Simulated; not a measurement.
One change: `F[SiH]1[SiH2]CS1` becomes `N[SiH]1[SiH2]CS1`.

PBE0-D4/def2-TZVP geometries, multiplicity 1. Each molecule was computed in one conformer, which needn't be the lowest.

```tsv
property	`F[SiH]1[SiH2]CS1`
LUMO energy (PBE0/def2-TZVPP) / eV	-0.71
HOMO energy (PBE0/def2-TZVPP) / eV	-7.34
LUMO energy (B3LYP/def2-TZVPP) / eV	-0.89
size of the dipole moment (B3LYP/def2-TZVPP) / D	1.92
HOMO energy (ωB97M-V/def2-TZVPP) / eV	-9.47
size of the dipole moment (PBE/def2-TZVPP) / D	1.81
```

(1) Give the same properties after the change, and the shifts. (An estimate is asked.)

Answers

(1) The calculation gave: 
```json
{"property": "LUMO energy (PBE0/def2-TZVPP) / eV", "`N[SiH]1[SiH2]CS1`": "-0.45", "shift": "0.26"}
{"property": "HOMO energy (PBE0/def2-TZVPP) / eV", "`N[SiH]1[SiH2]CS1`": "-6.56", "shift": "0.78"}
{"property": "LUMO energy (B3LYP/def2-TZVPP) / eV", "`N[SiH]1[SiH2]CS1`": "-0.64", "shift": "0.25"}
{"property": "size of the dipole moment (B3LYP/def2-TZVPP) / D", "`N[SiH]1[SiH2]CS1`": "1.31", "shift": "-0.61"}
{"property": "HOMO energy (ωB97M-V/def2-TZVPP) / eV", "`N[SiH]1[SiH2]CS1`": "-8.65", "shift": "0.82"}
{"property": "size of the dipole moment (PBE/def2-TZVPP) / D", "`N[SiH]1[SiH2]CS1`": "1.24", "shift": "-0.57"}
```

With PBE0 the HOMO rises by 0.78 eV and the LUMO rises by 0.26 eV, so the gap narrows by about 0.52 eV. PBE moves the HOMO by 0.75 eV and ωB97M-V by 0.82 eV. Dipoles are sizes alone; their direction can turn.

B3LYP here is the variant with VWN-RPA as its local correlation; programs differ in this.

Positive LUMOs are unbound, so they and the gaps depend on the basis.

Wall times of runs on species here (10 to 12 atoms): PBE0-D4/def2-TZVPP single point (2 runs), 3.7 to 3.9 s each; wB97M-V/def2-TZVPP single point (2 runs), 14 s each; PBE0-D4/def2-TZVP relaxation (2 runs), 32 to 35 s each. They ran on 4 threads of Arm Neoverse V1 or Arm Neoverse V2. The hosts were shared with other jobs. The program was a development build.
